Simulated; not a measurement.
A geometry optimisation was started from the structure below. [H9Si4]+ (intended: bonds 9 H–Si, 3 Si–Si), reference geometry (rough xTB geometry).

```xyz
13

Si     2.9388     1.2418     0.3910
Si     0.7389     0.9229    -0.3821
Si    -0.4385    -1.0725     0.1900
Si    -2.7519    -0.9433    -0.1823
H      3.8829     0.1427     0.6286
H      3.7650     2.3936     0.8037
H      0.1464     2.1860     0.1138
H      0.9938     1.1808    -1.8150
H      0.3201    -2.0934    -0.5521
H      0.0039    -1.2612     1.5841
H     -3.4189    -0.8696     1.1142
H     -2.9930     0.2833    -0.9513
H     -3.1876    -2.1110    -0.9425
```
Charge +1, spin multiplicity 1.

Method: PBE0/def2-TZVP, restricted.

After 43 energy evaluations the energy has fallen by 1.12 eV and it rearranges. Against the intended bonding: Newly counted as bonds: Si1–H10 (4.04 → 1.68 Å). The end point (C1): minimum.

Final geometry:
```xyz
13

Si     1.8327     0.4666     0.8249
Si     0.8751     1.5246    -0.9996
Si    -0.1330    -0.5533    -0.6617
Si    -2.2748    -0.9164     0.2649
H      3.0797    -0.3127     0.6888
H      1.4275     0.8407     2.1957
H      0.0452     2.6905    -0.6417
H      1.7373     1.6062    -2.1933
H      0.5466    -1.6193    -1.4380
H      0.7779    -0.8307     0.7239
H     -2.4588     0.1641     1.2597
H     -3.1926    -0.7929    -0.8899
H     -2.2630    -2.2672     0.8664
```

Another start of this set ends 0.105 eV lower at this level (bonds 10 H–Si, 3 Si–Si; C1). Bonds are judged by distance (1.2 times the sum of covalent radii, 1.32 for bridging hydrogen, 1.5 where pieces are held stiffly; atoms across a flat four-ring of two O, N, S or halogen bridges, and doubly bridged s-block atoms, are not joined).
